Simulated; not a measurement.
Cost and result for the atomization energy of C2H9BSi (`CB(C)[SiH3]`) (13 atoms, 12 bonds).

```xyz
13

C     0.881    0.423   -1.326
B     0.101    0.159    0.000
C     0.319    1.072    1.247
Si   -1.172   -1.422    0.082
H     1.044   -0.448   -1.965
H     0.222    1.095   -1.901
H     1.821    0.965   -1.191
H    -0.572    1.233    1.858
H     1.015    0.512    1.895
H     0.800    2.030    1.031
H    -0.369   -2.668    0.276
H    -2.166   -1.358    1.192
H    -1.924   -1.594   -1.196
```

Total charge 0; spin multiplicity 1. The geometry is a stationary point of PBE0-D4/def2-TZVP. Program: an electronic-structure code. All runs use 4 threads of a server CPU on a shared host. Times are those of one run each, without the atoms' runs, and a repeat can differ threefold. Electronic energies, without spin–orbit coupling; frozen cores. CCSD(T)/CBS adds CCSD(T) − MP2 in def2-TZVPP to the MP2 limit, and its time is that of the two runs behind it. T1 = 0.011.

CCSD(T)/CBS is a level of theory with its own doubt, some kJ/mol a heavy atom from the limit and from the frozen cores, so smaller differences don't rank the functionals.

```json
{"level": "LDA (SPW92)/def2-TZVPP", "functions": "261", "wall time": "1.9 s"}
{"level": "BLYP-D4/def2-TZVPP", "functions": "261", "wall time": "2.1 s"}
{"level": "revPBE-D4/def2-TZVPP", "functions": "261", "wall time": "2.2 s"}
{"level": "CCSD(T)/def2-SVP", "functions": "105", "wall time": "4.2 s"}
{"level": "r2SCAN-D4/def2-TZVPP (with forces)", "functions": "261", "wall time": "5.5 s"}
{"level": "B2PLYP/def2-TZVPP", "functions": "261", "wall time": "6 s"}
{"level": "PBE-QIDH/def2-TZVPP", "functions": "261", "wall time": "6.5 s"}
{"level": "ωB97X-V/def2-TZVPP", "functions": "261", "wall time": "8.5 s"}
{"level": "B97M-V/def2-TZVPP", "functions": "261", "wall time": "10 s"}
{"level": "ωB97M-V/def2-TZVPP (with forces)", "functions": "261", "wall time": "13 s"}
{"level": "MP2/def2-QZVPP", "functions": "511", "wall time": "27 s"}
{"level": "CCSD(T)/def2-TZVPP", "functions": "261", "wall time": "2.2 min"}
{"level": "CCSD(T)/CBS(def2)", "functions": "–", "wall time": "2.6 min"}
```

Task: What atomization energy does each give, and how far from CCSD(T)/CBS? (Estimate.)

Result: the program gave:
```csv
level,atomization (kcal/mol),difference from CCSD(T)/CBS,per bond
LDA (SPW92)/def2-TZVPP,1229.5,129.1,10.8
BLYP-D4/def2-TZVPP,1095.8,-4.6,-0.4
revPBE-D4/def2-TZVPP,1092.2,-8.2,-0.7
CCSD(T)/def2-SVP,1054.3,-46.1,-3.8
r2SCAN-D4/def2-TZVPP (with forces),1107.5,7.1,0.6
B2PLYP/def2-TZVPP,1092.6,-7.8,-0.7
PBE-QIDH/def2-TZVPP,1098.6,-1.8,-0.2
ωB97X-V/def2-TZVPP,1106.7,6.3,0.5
B97M-V/def2-TZVPP,1110.6,10.2,0.9
ωB97M-V/def2-TZVPP (with forces),1105.8,5.4,0.5
MP2/def2-QZVPP,1092.8,-7.6,-0.6
CCSD(T)/def2-TZVPP,1078.3,-22.1,-1.8
CCSD(T)/CBS(def2),1100.4,0.0,0.0
```

At CCSD(T), def2-SVP lies −46.1 kcal/mol from the extrapolated value and def2-TZVPP −22.1 kcal/mol: correlation converges slowly with the basis, and small sets miss more of it in the bonded molecule than in its fragments. Leaving LDA and LC-ωPBE aside and taking each functional with its dispersion term where it has one, the values, not all of them listed here, spread over 20.5 kcal/mol, from BHLYP-D4 to PBE-D4. LDA lies +124.0 kcal/mol from PBE without D4, its usual overbinding. The D4 term adds +8.7 kcal/mol with B3LYP and +4.6 kcal/mol with PBE0; it sums over pairs of atoms, weighted by their polarisabilities, and B3LYP, whose exchange is more repulsive, gets the larger term.

B3LYP here is the variant with VWN-RPA as its local correlation; programs differ in this.

Hardware for the timed runs behind this: 2 to 4 threads of Arm Neoverse V2 (where recorded). Some machines were shared with other jobs. The program was a development build.
